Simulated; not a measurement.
Reactions of CH₆BGaSi, SMILES `[GaH2][CH]1B[SiH2]1`.

Program: an electronic-structure code. Geometries: PBE0-D4/def2-TZVP. ΔE: electronic, gas phase. CCSD(T)/CBS is the MP2 limit (def2-TZVPP, def2-QZVPP) plus CCSD(T) − MP2 in def2-TZVPP, frozen cores. This one scheme is used for every species, atoms too. For atomizations the MP2-based limit and the directly extrapolated one differ by several kJ/mol either way, and by 10 to 25 for some Ge, Se and Sn compounds, so smaller differences from it don't rank the levels. Functionals use def2-TZVPP. Open shells (•) are unrestricted, without spin–orbit coupling. Spin–orbit coupling would lower the free atoms: a little for B, C, Si; clearly for Ga. Bonds to As, Br, Ga, Ge are less sure, by a few kJ/mol each and by 10 to 20 or more in all where they break to atoms, as the def2 sets lack core-valence functions. Scalar relativity is left out up to krypton. One conformer a species, not always the lowest. Close contacts that the SMILES don't draw, and that count in the energies: Ga···S 2.65 Å in `F[SiH](S)[O][GaH2]`; Ga···O 2.10 Å in `[OH][GeH2][S][GaH2]`; Br···B 2.29 Å in `[SiH3]BCBr`.

| reaction | ωB97X-V (kJ/mol) | B2PLYP (kJ/mol) |
| --- | --- | --- |
| `[GaH2][CH]1B[SiH2]1` + `BC[SiH2]F` → `B[CH]([GaH2])[SiH2]F` + `B1C[SiH2]1` | 31 | 30 |
| `[GaH2][CH]1B[SiH2]1` + `O[SiH](F)S` → `F[SiH](S)[O][GaH2]` + `B1C[SiH2]1` | -41 | -41 |
| `[GaH2][CH]1B[SiH2]1` + CH₃SH → `C[S][GaH2]` + `B1C[SiH2]1` | -38 | -43 |
| `[GaH2][CH]1B[SiH2]1` + `[OH][GeH2][SH]` → `[OH][GeH2][S][GaH2]` + `B1C[SiH2]1` | -76 | -74 |
| `[GaH2][CH]1B[SiH2]1` + `C[SiH2]S[SiH3]` → `C[SiH2][S][GaH2]` + `[SiH3]C1B[SiH2]1` | -17 | -13 |
| `[GaH2][CH]1B[SiH2]1` + `N[AsH][SiH3]` → `N[AsH][GaH2]` + `[SiH3]C1B[SiH2]1` | 6 | 9 |
| `[GaH2][CH]1B[SiH2]1` + `[SiH3]BCBr` → `[SiH3]B[CH2][GaH2]` + `BrC1B[SiH2]1` | 50 | 43 |
| `[GaH2][CH]1B[SiH2]1` + H₂ → `B1C[SiH2]1` + `[GaH3]` | 38 | 37 |
| `[GaH2][CH]1B[SiH2]1` → B• + C• + Ga• + 6 H• + Si• | 3112 | 3050 |
| `[GaH2][CH]1B[SiH2]1` + HBr → `BrC1B[SiH2]1` + `[GaH3]` | 115 | 110 |

**Question.** Give the CCSD(T)/CBS values in the same order. (An estimate is asked.)

**Answer.** Computed: 33, -31, -31, -69, -7, 16, 55, 56, 3096, 128 kJ/mol.

Largest T1 diagnostic: 0.015, for `[GaH2][CH]1B[SiH2]1`.

Wall times of runs on species here (2 to 12 atoms): PBE0-D4/def2-TZVPP single point (21 runs), 0.05 to 8 s each on 2 to 4 threads; CCSD(T)/def2-QZVPP single point (5 runs), 0.15 to 29 s each on 2 to 4 threads, plus one NVIDIA H100 GPU for one of the runs; PBE0-D4/def2-TZVP relaxation (21 runs), 0.15 s to 1.7 min each on 2 to 4 threads, plus one NVIDIA H100 GPU for one of the runs; PBE0-D4/def2-TZVP vibrational analysis (19 runs), 0.15 s to 5.2 min each on 2 to 4 threads, plus one NVIDIA H100 GPU for one of the runs. They ran on various AMD EPYC, Arm Neoverse and Intel Xeon processors (where recorded). Some hosts and some GPUs were shared, so the times are rough. The program was a development build.
